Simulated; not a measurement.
Results of a calculation; reference values are marked as such.
Problem. Ionisation of the seaborgium ion Sg2+, [Rn] 5f14 6d3 7s1, to Sg3+, [Rn] 5f14 6d3, under several functionals. Scalar-relativistic Kohn-Sham, spin-polarised, spherical densities, finite nucleus; open shells are filled with parallel spins first (spin-orbit coupling, left out, can overturn this in heavy ions); a radial shooting solver on a logarithmic mesh with Libxc functionals. Known Delta-SCF values: PBE 26.627 eV; LDA (Slater exchange, Perdew-Wang correlation) 26.902 eV; revPBE 26.543 eV. What does r2SCAN give, and what is its highest occupied eigenvalue?

Solution. 26.698 eV by Delta-SCF; the 6d eigenvalue is -21.428 eV. NIST: 25.8 eV (semi-empirical).

Time and hardware: 20 timed runs behind this took 0.33 to 0.43 s of wall time each (median 0.35 s), on one thread (processor not recorded).
